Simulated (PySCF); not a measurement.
**Nuclear quadrupole coupling in Ga(AsMe3)H3**

Species: Ga(AsMe3)H3, C3H12AsGa.
Geometry (PBE0-D3(BJ)/def2-SVP, Å), atoms numbered from 1 in this order:
```
atom  x, y, z in Å
Ga1    0.024    0.011   -2.583
As2   -0.009   -0.003   -0.037
C3     0.716    1.580    0.819
C4    -1.745   -0.167    0.813
C5     0.997   -1.424    0.818
H6     0.671    1.494    1.914
H7     0.139    2.456    0.491
H8     1.759    1.711    0.500
H9    -2.378    0.676    0.500
H10   -2.219   -1.101    0.480
H11   -1.649   -0.170    1.909
H12    0.601   -2.394    0.483
H13    2.048   -1.352    0.507
H14    0.928   -1.354    1.913
H15    1.594    0.003   -2.788
H16   -0.744    1.373   -2.829
H17   -0.758   -1.339   -2.848
```

Field gradients from the PBE0/pcSseg-1 (pcSseg-2 on Ga) density (PySCF, non-relativistic), principal values in atomic units, ordered |Vxx| ≤ |Vyy| ≤ |Vzz|:

```tsv
atom	Vxx	Vyy	Vzz
Ga1	-1.1497	-1.1635	2.3132
As2	1.1210	1.1290	-2.2501
```

Task: Find the asymmetry η = (Vxx − Vyy)/Vzz and the couplings χ = eQV/h (234.96 MHz × Q in barn × V in au), with Q(69Ga) = 0.171 b, Q(75As) = 0.314 b.

Result: 
| atom | environment | nucleus | η | χzz (MHz) | χxx (MHz) | χyy (MHz) |
| --- | --- | --- | --- | --- | --- | --- |
| Ga1 | gallium bonded to As and 3 H | 69Ga | 0.01 | 92.94 | -46.19 | -46.75 |
| As2 | arsenic bonded to 3 C and Ga | 75As | 0.00 | -166.0 | 82.7 | 83.3 |

The gradient is axial or nearly so (η below 0.05) at Ga1 and As2. 

Task: What is Vzz at Ga1 in SI units (1 au = 9.71736 × 10²¹ V/m²)?

Result: 2.3132 au = 22.478 × 10²¹ V/m².

Task: And the gradient at the other heavy atoms, for which no coupling is worked out here?

Result: 
| atom | environment | Vzz (au) | η |
| --- | --- | --- | --- |
| C3 | carbon bonded to As and 3 H | 0.119 | 0.04 |
| C4 | carbon bonded to As and 3 H | 0.120 | 0.04 |
| C5 | carbon bonded to As and 3 H | 0.120 | 0.04 |

Were the hydrogens deuterons (Q(2H) = 0.00286 b), χzz would run from 76 kHz (H15, H16 and H17) to 199 kHz (H6, H14, H11, H13 and 5 more).

Geometry: PBE0-D3(BJ)/def2-SVP; no solvent, vibrations or thermal averaging. The calculation is non-relativistic, for gallium and arsenic too. A larger basis could move these couplings by a tenth or more.

The PBE0/pcSseg-1 Ga:pcSseg-2 NMR shielding run behind this (17 atoms in its input) took 2.9 min of wall time on one thread of Intel Xeon at 2.5 GHz, with a peak memory of 1.2 GiB. The host was shared with other jobs.
